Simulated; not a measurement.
Reaction (cleavage of the Si–B bond): `CB[Si](Cl)(Cl)Cl` + `OB(O)O` → `OB(O)O[Si](Cl)(Cl)Cl` + `BC`

Calculated with an electronic-structure code (gas phase, PBE0-D4/def2-TZVP geometries, no zero-point term in ΔE). CCSD(T)/CBS adds triple-zeta CCSD(T) − MP2 to the extrapolated MP2 energy (def2 sets, frozen cores). This one scheme is used for every species. DFT in def2-TZVPP. B3LYP here is the variant with VWN-RPA as its local correlation; programs differ in this. Each species was taken in one conformer, which may not be the lowest.

`CB[Si](Cl)(Cl)Cl`:

Z-matrix (Å, degrees):
```
C
B 1 1.542
H 1 1.091 2 115.9
H 1 1.091 2 114.8 3 131.4
H 1 1.107 2 102.5 3 -114.5
Si 2 2.009 1 122.9 3 23.6
H 2 1.198 1 121.5 3 -159.5
Cl 6 2.049 2 108.3 1 -116.1
Cl 6 2.049 2 113.5 1 3.5
Cl 6 2.047 2 111.1 1 124.7
```

`OB(O)O`:

Cartesian coordinates in Å:
```
O 0.464 -0.594 1.140
B 0.000 0.000 0.000
O -1.084 -0.520 -0.649
O 0.620 1.114 -0.491
H -0.053 -1.365 1.383
H -1.313 -0.017 -1.433
H 1.365 1.382 0.050
```

`OB(O)O[Si](Cl)(Cl)Cl`:

```xyz
10

O    -0.898   -0.284   -1.519
B    -0.350   -0.948   -0.471
O    -0.416   -2.304   -0.391
O     0.280   -0.230    0.522
Si    0.569    1.334    0.797
Cl   -1.161    2.373    0.961
Cl    1.698    2.133   -0.681
Cl    1.582    1.449    2.545
H    -1.312   -0.870   -2.157
H     0.008   -2.653    0.396
```

`BC`:

```xyz
7

B     0.392    0.702   -0.356
C    -0.304   -0.565    0.198
H     1.587    0.766   -0.430
H    -0.245    1.671   -0.660
H     0.258   -1.493    0.082
H    -0.349   -0.376    1.286
H    -1.339   -0.704   -0.120
```

```csv
level,ΔE (kJ/mol),difference from CCSD(T)/CBS
PBE-D4,-87.4,23.8
r2SCAN-D4,-108.1,3.1
B3LYP-D4,-110.6,0.6
ωB97X-V,-110.4,0.8
ωB97M-V,-114.0,-2.8
r2SCAN,-107.3,3.9
B3LYP,-106.4,4.8
HF/def2-TZVPP,-132.2,-21.0
MP2/def2-TZVPP,-116.8,-5.6
CCSD/def2-TZVPP,-114.6,-3.4
CCSD(T)/def2-TZVPP,-112.0,-0.8
MP2/def2-QZVPP,-117.1,-5.9
SCS-MP2/def2-QZVPP,-119.1,-7.9
HF/CBS(def2),-134.8,-23.6
MP2/CBS(def2),-116.0,-4.8
CCSD/CBS(def2),-113.8,-2.6
CCSD(T)/CBS,-111.2,0
```

Largest T1 diagnostic among the species: 0.012.

From PBE to PBE0 (25 % exact exchange), in def2-TZVPP and without D4, ΔE moves by −10.1 kJ/mol. The D4 term adds −4.2 kJ/mol with B3LYP and −2.4 kJ/mol with PBE0; it sums over pairs of atoms, weighted by their polarisabilities, and B3LYP, whose exchange is more repulsive, gets the larger term.

CCSD(T)/CBS has its own doubt, a few kJ/mol and more with outer-core shells, so smaller differences from it don't rank the levels.

Wall-clock times of runs on species here (7 to 10 atoms): PBE-D4/def2-TZVPP single point (4 runs), 1.2 to 4 s each on 2 to 4 threads, plus one NVIDIA H100 GPU for one of the runs; wB97X-V/def2-TZVPP single point (4 runs), 3.3 to 9.5 s each on 2 to 4 threads, plus one NVIDIA H100 GPU for one of the runs; CCSD(T)/def2-QZVPP single point (2 runs), 6.5 to 11 s each on one NVIDIA H100 GPU, with 2 threads; PBE0-D4/def2-TZVP vibrational analysis (2 runs), 38 s to 3.3 min each on 2 to 4 threads. They ran on AMD EPYC 7B13 or AMD EPYC 7R13 (where recorded). Some hosts and some GPUs were shared with other jobs. The program was a development build.
